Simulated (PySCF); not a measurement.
Species: C6H6N2S.
Structure used (PBE0-D3(BJ)/def2-TZVP), in Å, numbered top down from 1:
```
atom  x, y, z in Å
N1    -2.518    0.514    0.482
C2    -1.732    0.012   -0.482
S3    -2.340   -0.528   -1.915
C4    -0.285    0.008   -0.178
C5     0.561   -0.933   -0.756
C6     1.905   -0.904   -0.445
C7     2.367    0.074    0.427
N8     1.582    0.996    0.971
C9     0.291    0.955    0.670
H10   -2.171    0.681    1.410
H11   -3.512    0.528    0.324
H12    0.143   -1.664   -1.438
H13    2.592   -1.627   -0.868
H14    3.418    0.120    0.697
H15   -0.316    1.748    1.099
```

Theory: PBE0-D3(BJ)/def2-TZVP geometry optimisation, gas phase (PySCF 2.14.0).

Masses are those of the commonest isotopes; rigid-rotor values at the optimised geometry. The values belong to one conformer with, in the numbering `[NH2:1][C:2](=[S:3])[c:4]1[cH:5][cH:6][cH:7][n:8][cH:9]1`, H–N1–C2–S3 168° and 2°, N1–C2–C4–C5 153°.

Q: What are A, B and C (MHz)?

A: Ia = 158.16, Ib = 530.93, Ic = 668.36 u·Å²; 505379 MHz·u·Å²/I gives A = 3195, B = 951.9, C = 756.1 MHz.

Q: Classify the top.

A: An asymmetric top; Ray's κ = -0.840.

Q: What does the inertial defect say?

A: Not planar: Δ = Ic − Ia − Ib = -20.73 u·Å². For a rigid frame Δ = −2 Σ m c², so Σ m c² = 10.37 u·Å² lies off the ab plane: 1.63 from hydrogen and 8.74 from heavier atoms. The atom farthest from that plane is 0.79 Å away.

Q: Give the other two planar moments, Paa and Pbb, and the rms extents of the mass along the axes.

A: Paa = Σ m a² = (Ib + Ic − Ia)/2 = 520.57 and Pbb = Σ m b² = (Ia + Ic − Ib)/2 = 147.79 u·Å². With the mass M = 138.03 u, the rms extents √(P/M) along a, b and c are 1.94, 1.03, 0.27 Å.

Q: Where do the levels up to J = 3 lie, in MHz?

A: Above 0(0,0):
J = 1: 1(0,1) 1708, 1(1,1) 3952, 1(1,0) 4147
J = 2: 2(0,2) 5112, 2(1,2) 7172, 2(1,1) 7759, 2(2,1) 14490, 2(2,0) 14502
J = 3: 3(0,3) 10187, 3(1,3) 11995, 3(1,2) 13169, 3(2,2) 19614, 3(2,1) 19675, 3(3,1) 31328, 3(3,0) 31328
Those of J = 1 are B + C, A + C and A + B.

Q: Predict some low-J microwave lines.

A: The dipole components are |μa| = 1.04 D, |μb| = 1.57 D, |μc| = 1.73 D. Intensities carry the squares of the components, which stand as 0.36 : 0.82 : 1.00 (a : b : c). Some lines, for components of 0.1 D or more:

```csv
type,branch,"J(Ka,Kc)",MHz,lower level (cm⁻¹)
b,R,"2(0,2) ← 1(1,1)",1160,0.132
c,Q,"2(1,2) ← 2(0,2)",2060,0.171
b,Q,"3(1,2) ← 3(0,3)",2982,0.340
c,R,"1(1,0) ← 0(0,0)",4147,0.000
a,R,"3(2,1) ← 2(2,0)",5173,0.484
c,Q,"4(2,3) ← 4(1,3)",6070,0.679
a,R,"4(1,4) ← 3(1,3)",6417,0.400
c,Q,"3(2,2) ← 3(1,2)",6445,0.439
b,Q,"3(2,1) ← 3(1,2)",6506,0.439
c,Q,"2(2,1) ← 2(1,1)",6731,0.259
a,R,"4(2,3) ← 3(2,2)",6823,0.654
a,R,"4(3,2) ← 3(3,1)",6855,1.045
a,R,"4(3,1) ← 3(3,0)",6858,1.045
b,Q,"3(2,2) ← 3(1,3)",7619,0.400
c,R,"2(2,0) ← 1(1,0)",10355,0.138
c,Q,"4(3,2) ← 4(2,2)",11566,0.888
b,Q,"4(3,1) ← 4(2,2)",11570,0.888
c,Q,"3(3,1) ← 3(2,1)",11653,0.656
c,R,"4(2,2) ← 3(1,2)",13448,0.439
c,R,"4(2,3) ← 3(1,3)",14441,0.400
b,Q,"4(4,0) ← 4(3,1)",16365,1.274
b,Q,"4(4,1) ← 4(3,2)",16369,1.274
c,R,"4(3,1) ← 3(2,1)",18512,0.656
b,R,"4(4,0) ← 3(3,1)",23224,1.045
```

Q: Estimate the classical rotational partition function at 10 K, 100 K and 298.15 K.

A: Point group C1, symmetry number σ = 1; q = (√π/σ)·√((kT/h)³/(ABC)), k/h = 20836.6 MHz/K: 3520 at 10 K, 111000 at 100 K, 572000 at 298.15 K.

No PBE0-D3(BJ)/def2-TZVP frequencies stand behind this structure, so it isn't proved a minimum. Zero-point vibration and centrifugal distortion are left out. Quadrupole hyperfine structure (14N) is left out.

The run took 11 min wall, 22 min CPU on 2 threads of an AMD EPYC, on a shared host, and the process peaked at 2.1 GiB of memory. These figures are those of the optimisation.
